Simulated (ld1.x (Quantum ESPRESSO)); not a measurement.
## Scattering properties, PAW potential for C

```json
{
  "Element": "C",
  "Generator": "ld1.x (Quantum ESPRESSO) 7.5",
  "Type": "PAW",
  "Functional": "LDA (PZ)",
  "Relativity": "scalar-relativistic",
  "Frozen core": "[He]",
  "Valence charge": "4",
  "Reference configuration": "2s2 2p1 (charge +1)",
  "Partial waves": "2s (bound): rcut 0.95, rcutus 1.10 bohr; 2s channel at -1.55 Ry: rcut 0.95, rcutus 1.10 bohr; 2p (bound): rcut 2.00, rcutus 2.40 bohr; 2p channel at -0.1 Ry: rcut 2.00, rcutus 2.40 bohr",
  "Local potential": "all-electron potential smoothed inside 2.10 bohr (lloc = -1)",
  "Core correction": "Bessel-smoothed model core inside 1.05 bohr",
  "Augmentation charge": "BESSEL, radius 0.80 bohr"
}
```

The phase is arctan(r·u′/u) with u = r·R(r), unwrapped; energies in Ry, scanned from -4 to 5 Ry. A pole is an energy at which the radial function vanishes at the test radius. The pseudo phase is shifted by a multiple of π to meet the all-electron one at the reference energy, and phase errors are pseudo minus all-electron; the curves can meet again beyond the range given. Levels narrower than the energy grid can be missing from the lists of poles.

```csv
channel,radius (bohr),reference energy (Ry),"poles, all-electron","poles, pseudo",unbroken range about the reference energy with phases within 0.05 rad,phase error 1 Ry above the reference energy (rad)
s,2.59,-1.88,"-1.59, 4.06","-1.59, 4.07",the whole range,-0.000
p,2.59,-1.26,"-0.95, 3.77","-0.95, 3.50",below 4.9,-0.000
```

Phases in the s channel:

```json
{"E (Ry)": "-4.00", "all-electron": "1.328", "pseudo": "1.328"}
{"E (Ry)": "-3.52", "all-electron": "1.295", "pseudo": "1.295"}
{"E (Ry)": "-3.04", "all-electron": "1.240", "pseudo": "1.240"}
{"E (Ry)": "-2.56", "all-electron": "1.104", "pseudo": "1.104"}
{"E (Ry)": "-2.08", "all-electron": "-0.053", "pseudo": "-0.053"}
{"E (Ry)": "-1.60", "all-electron": "-1.564", "pseudo": "-1.564"}
{"E (Ry)": "-1.12", "all-electron": "-1.741", "pseudo": "-1.741"}
{"E (Ry)": "-0.64", "all-electron": "-1.847", "pseudo": "-1.847"}
{"E (Ry)": "-0.16", "all-electron": "-1.972", "pseudo": "-1.972"}
{"E (Ry)": "0.32", "all-electron": "-2.199", "pseudo": "-2.200"}
{"E (Ry)": "0.80", "all-electron": "-2.783", "pseudo": "-2.785"}
{"E (Ry)": "1.28", "all-electron": "-3.796", "pseudo": "-3.798"}
{"E (Ry)": "1.76", "all-electron": "-4.285", "pseudo": "-4.285"}
{"E (Ry)": "2.24", "all-electron": "-4.476", "pseudo": "-4.476"}
{"E (Ry)": "2.72", "all-electron": "-4.575", "pseudo": "-4.575"}
{"E (Ry)": "3.20", "all-electron": "-4.638", "pseudo": "-4.638"}
{"E (Ry)": "3.68", "all-electron": "-4.683", "pseudo": "-4.683"}
{"E (Ry)": "4.16", "all-electron": "-4.719", "pseudo": "-4.719"}
{"E (Ry)": "4.64", "all-electron": "-4.752", "pseudo": "-4.752"}
```

The run behind this took 0.93 s of wall time on one thread (processor not recorded).
